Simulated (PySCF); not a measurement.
Here is a job for PySCF.
```python
from pyscf import gto, scf, dft, solvent

mol = gto.M(
    atom='''
O    -1.285167   -0.747164    0.059776
Se   -0.019716    0.311991   -0.029700
O     1.368962   -0.578800    0.066451
''',
    basis='6-31g*',
    charge=-1,
    spin=1,
    verbose=4,
)

mf = dft.UKS(mol)
mf.xc = 'b3lyp'
mf = mf.PCM()
mf.with_solvent.method = 'IEF-PCM'
mf.with_solvent.eps = 35.688
mf.with_solvent.vdw_scale = 1.1
mf.kernel()
mf.analyze()
```

Problem. What does this run give for the <S^2>, HOMO energy, number of basis functions, total energy?

Solution. 
- <S^2> = 0.753
- HOMO energy = -3.81 eV
- number of basis functions = 60
- total energy = -2551.7988 Eh

These values belong to the state on which the SCF converged, which isn't shown to be the lowest.
